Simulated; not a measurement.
Relaxation of a periodic cell of 15 atoms, Mo4H2S8O (surface 2H-MoS2 monolayer, adsorbate H2O), to a largest force component of 0.03 eV/Å in at most 60 steps.

Level of theory: DFT PBE-D3(BJ), scalar-relativistic, plane waves, PAW. Settings: cutoff 420 eV, k mesh 3x3x1, fermi-dirac smearing 0.05 eV, no spin polarisation.

```xyz
15
Lattice="6.3600 0.0000 0.0000 -3.1800 5.5079 0.0000 0.0000 0.0000 16.1500" Properties=species:S:1:pos:R:3
Mo 0.000 0.000 2.575
S 1.590 0.918 4.150
S 1.590 0.918 1.000
Mo -1.590 2.754 2.575
S 0.000 3.672 4.150
S 0.000 3.672 1.000
Mo 3.180 0.000 2.575
S 4.770 0.918 4.150
S 4.770 0.918 1.000
Mo 1.590 2.754 2.575
S 3.180 3.672 4.150
S 3.180 3.672 1.000
O -0.923 5.187 5.190
H -0.193 5.776 5.390
H -1.711 5.696 5.390
```

Problem. Where does it end, and by what steps?

Solution. The forces met the threshold. The force dipped under the threshold on the way, but the program's further checks kept it going. Limits of this set-up: slab without dipole correction. After 23 steps the energy has fallen by 6.686 eV; H14 moved furthest, 1.81 Å. The start is strongly strained (largest force component 9 eV/Å), so its close contacts needn't be bonds. Parted: S2–O13, S2–H15.

```tsv
step	energy less start (eV)	largest force component (eV/Å)	accepted
0	0.0000	8.635	yes
1	-2.7486	6.121	yes
2	-4.5067	3.591	yes
3	-5.3874	1.783	yes
4	-5.8939	1.598	yes
5	-6.2935	1.131	yes
6	-6.5208	0.503	yes
7	-6.6240	0.147	yes
8	-6.6603	0.102	yes
9	-6.6728	0.030	yes
10	-6.6739	0.218	yes
11	-6.6777	0.143	yes
12	-6.6825	0.027	yes
13	-6.6825	0.026	yes
14	-6.6387	1.225	no
15	-6.6801	0.342	no
16	-6.6834	0.123	yes
17	-6.6849	0.057	yes
18	-6.6859	0.012	yes
19	-6.6858	0.154	no
20	-6.6861	0.021	yes
21	-6.6861	0.078	yes
22	-6.6862	0.023	yes
23	-6.6862	0.023	yes
```

```xyz
15
Lattice="6.3600 0.0000 0.0000 -3.1800 5.5079 0.0000 0.0000 0.0000 16.1500" Properties=species:S:1:pos:R:3
Mo -0.055 0.024 2.229
S 1.536 0.947 3.779
S 1.537 0.942 0.670
Mo -1.642 2.779 2.228
S -0.050 3.694 3.786
S -0.054 3.697 0.665
Mo 3.128 0.022 2.228
S 4.716 0.943 3.789
S 4.717 0.942 0.670
Mo 1.537 2.783 2.224
S 3.127 3.696 3.788
S 3.129 3.698 0.667
O -0.922 5.115 6.813
H -0.082 5.448 7.166
H -1.191 5.794 6.169
```

Time of the run: 7.1 min on 2 threads of Intel(R) Xeon(R) Processor @ 2.50GHz (Skylake/Cascade Lake) (shared host), peak memory 0.97 GiB.
